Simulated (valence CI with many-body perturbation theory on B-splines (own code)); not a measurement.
# Bk46+: M1 decay

Calculated by configuration interaction combined with many-body perturbation theory (CI+MBPT): five valence electrons over a frozen Dirac-Fock core [Kr] 4d10, a basis of 7 s, 7 p, 7 d, 7 f, 4 g, 2 h functions for each j, with the one-electron correlation potential Σ1, the two-electron term Σ2, the three-electron term Σ3, Breit, model QED; selected CI, second order for the rest, scaled by the run's own slope (own B-spline code, finite nucleus).

No measured spectrum was set against this ion. As an estimate, large intervals hold to a few tenths of a per cent, small ones and those within an open d or f shell to about a per cent. Among the levels kept, up to 920 cm⁻¹ of a level comes from second order outside the variational space, and about a tenth of that is noise between levels of different J, which matters for small intervals. Only levels of the ground parity were solved; by the run's estimate the other parity begins above the list, which can be wrong where configurations are misplaced.

Lines 1 to 50 of 120 in falling wavelength, among levels below 888870 cm⁻¹, chosen from the decays that carry over 1 % of a level's rate. Wavelengths and rates use the calculated energies. Weak lines are less certain than strong ones. Lines between different terms over intervals too small for the method are left out, as are lines whose strength nearly cancels.

Levels are named by their leading jj configuration (3d3/2^4 stands for four electrons in 3d with j = 3/2), which in mixed levels can hold well under half, so a name can repeat and another be missing. Letters in brackets count levels of one name in rising energy.

```csv
λ vac (Å),Upper,Lower,Type,A (s⁻¹),Branch %
38610,(4f5/2^3 4f7/2^2) J=21/2,(4f5/2^3 4f7/2^2) J=19/2,M1,1.59e-01,100.0
18200,(4f5/2^4 4f7/2) J=13/2,(4f5/2^4 4f7/2) J=11/2 [a],M1,2.72e+00,2.9
13800,(4f5/2^3 4f7/2^2) J=17/2 [b],(4f5/2^3 4f7/2^2) J=19/2,M1,9.81e-01,1.4
9896,(4f5/2^3 4f7/2^2) J=17/2 [b],(4f5/2^3 4f7/2^2) J=15/2 [b],M1,9.72e+00,14.2
7509,(4f5/2^4 4f7/2) J=11/2 [a],(4f5/2^4 4f7/2) J=9/2 [a],M1,5.23e+01,100.0
7029,(4f5/2^4 4f7/2) J=1/2,(4f5/2^4 4f7/2) J=3/2 [a],M1,1.55e+02,97.0
4834,(4f5/2^4 4f7/2) J=13/2,(4f5/2^4 4f7/2) J=15/2,M1,9.03e+01,97.1
4640,(4f5/2^4 4f7/2) J=3/2 [b],(4f5/2^4 4f7/2) J=5/2 [b],M1,1.16e+02,3.6
4523,(4f5/2^4 4f7/2) J=9/2 [b],(4f5/2^4 4f7/2) J=7/2 [b],M1,2.31e+02,6.6
3856,(4f5/2^4 4f7/2) J=11/2 [b],(4f5/2^4 4f7/2) J=9/2 [b],M1,2.30e+02,13.1
3706,(4f5/2^3 4f7/2^2) J=19/2,(4f5/2^3 4f7/2^2) J=17/2 [a],M1,3.00e+02,99.6
3115,(4f5/2^3 4f7/2^2) J=15/2 [b],(4f5/2^3 4f7/2^2) J=13/2 [a],M1,3.81e+02,1.2
2922,(4f5/2^3 4f7/2^2) J=17/2 [b],(4f5/2^3 4f7/2^2) J=17/2 [a],M1,1.16e+01,17.0
2831,(4f5/2^4 4f7/2) J=9/2 [b],(4f5/2^4 4f7/2) J=11/2 [a],M1,1.75e+02,5.0
2751,(4f5/2^3 4f7/2^2) J=5/2 [c],(4f5/2^3 4f7/2^2) J=7/2 [b],M1,4.29e+02,1.2
2743,(4f5/2^3 4f7/2^2) J=7/2 [b],(4f5/2^3 4f7/2^2) J=5/2 [a],M1,9.24e+02,1.5
2510,(4f5/2^4 4f7/2) J=5/2 [b],(4f5/2^4 4f7/2) J=7/2 [b],M1,7.56e+02,4.1
2208,(4f5/2^4 4f7/2) J=9/2 [a],(4f5/2^4 4f7/2) J=7/2 [a],M1,2.89e+03,99.9
2125,(4f5/2^3 4f7/2^2) J=11/2 [b],(4f5/2^3 4f7/2^2) J=11/2 [a],M1,4.28e+02,1.7
2056,(4f5/2^4 4f7/2) J=9/2 [b],(4f5/2^4 4f7/2) J=9/2 [a],M1,2.15e+02,6.2
2023,(4f5/2^3 4f7/2^2) J=13/2 [b],(4f5/2^3 4f7/2^2) J=11/2 [a],M1,5.74e+02,1.8
1964,(4f5/2^3 4f7/2^2) J=17/2 [b],(4f5/2^3 4f7/2^2) J=15/2 [a],M1,1.16e+01,17.0
1958,(4f5/2^4 4f7/2) J=7/2 [c],(4f5/2^3 4f7/2^2) J=5/2 [a],M1,3.58e+02,3.0
1884,(4f5/2^3 4f7/2^2) J=13/2 [c],(4f5/2^3 4f7/2^2) J=11/2 [a],M1,1.00e+03,3.4
1794,(4f5/2^4 4f7/2) J=11/2 [b],(4f5/2^4 4f7/2) J=13/2,M1,6.82e+02,38.7
1785,(4f5/2^3 4f7/2^2) J=9/2 [c],(4f5/2^3 4f7/2^2) J=9/2 [a],M1,1.24e+03,3.4
1673,(4f5/2^4 4f7/2) J=7/2 [b],(4f5/2^4 4f7/2) J=5/2 [a],M1,5.01e+03,49.2
1633,(4f5/2^4 4f7/2) J=11/2 [b],(4f5/2^4 4f7/2) J=11/2 [a],M1,1.81e+02,10.3
1605,(4f5/2^3 4f7/2^2) J=5/2 [c],(4f5/2^3 4f7/2^2) J=3/2 [a],M1,3.11e+03,8.7
1392,(4f5/2^4 4f7/2) J=7/2 [b],(4f5/2^4 4f7/2) J=7/2 [a],M1,2.73e+03,26.8
1341,(4f5/2^4 4f7/2) J=11/2 [b],(4f5/2^4 4f7/2) J=9/2 [a],M1,6.67e+02,37.9
1341,(4f5/2^3 4f7/2^2) J=11/2 [a],(4f5/2^4 4f7/2) J=9/2 [b],M1,1.03e+03,1.5
1264,(4f5/2^3 4f7/2^2) J=3/2 [b],(4f5/2^4 4f7/2) J=3/2 [b],M1,3.85e+03,8.3
1229,(4f5/2^3 4f7/2^2) J=9/2 [b],(4f5/2^4 4f7/2) J=11/2 [b],M1,2.37e+03,4.3
1153,(4f5/2^3 4f7/2^2) J=5/2 [b],(4f5/2^4 4f7/2) J=5/2 [b],M1,2.83e+03,3.1
1080,(4f5/2^4 4f7/2) J=5/2 [b],(4f5/2^4 4f7/2) J=3/2 [a],M1,5.03e+03,27.2
1065,(4f5/2^4 4f7/2) J=9/2 [b],(4f5/2^4 4f7/2) J=7/2 [a],M1,2.87e+03,82.2
1045,(4f5/2^3 4f7/2^2) J=11/2 [b],(4f5/2^4 4f7/2) J=11/2 [b],M1,1.77e+03,7.2
1032,(4f5/2^4 4f7/2) J=7/2 [c],(4f5/2^4 4f7/2) J=5/2 [b],M1,3.04e+03,25.7
1004,(4f5/2^4 4f7/2) J=5/2 [b],(4f5/2^4 4f7/2) J=5/2 [a],M1,2.12e+03,11.5
1001,(4f5/2^4 4f7/2) J=3/2 [b],(4f5/2^4 4f7/2) J=1/2,M1,7.44e+02,23.3
999.6,(4f5/2^3 4f7/2^2) J=7/2 [b],(4f5/2^4 4f7/2) J=9/2 [b],M1,1.93e+03,3.2
993.2,(4f5/2^3 4f7/2^2) J=3/2 [b],(4f5/2^4 4f7/2) J=5/2 [b],M1,9.26e+03,20.0
984.8,(4f5/2^3 4f7/2^2) J=15/2 [a],(4f5/2^4 4f7/2) J=13/2,M1,6.84e+03,11.2
966.6,(4f5/2^3 4f7/2^2) J=7/2 [a],(4f5/2^4 4f7/2) J=7/2 [b],M1,1.22e+04,11.4
933.0,(4f5/2^3 4f7/2^2) J=9/2 [a],(4f5/2^4 4f7/2) J=9/2 [a],M1,1.31e+04,9.7
931.9,(4f5/2^3 4f7/2^2) J=9/2 [b],(4f5/2^4 4f7/2) J=9/2 [b],M1,2.18e+04,39.2
910.0,(4f5/2^3 4f7/2^2) J=11/2 [a],(4f5/2^4 4f7/2) J=11/2 [a],M1,2.45e+04,35.6
907.0,(4f5/2^3 4f7/2^2) J=13/2 [a],(4f5/2^4 4f7/2) J=13/2,M1,3.42e+04,62.8
903.9,(4f5/2^3 4f7/2^2) J=11/2 [c],(4f5/2^4 4f7/2) J=11/2 [b],M1,3.36e+04,63.9
```

The run behind this needed 5 min of wall time on one thread of Intel Xeon at 2.3 GHz. The host was shared, so the time is rough.
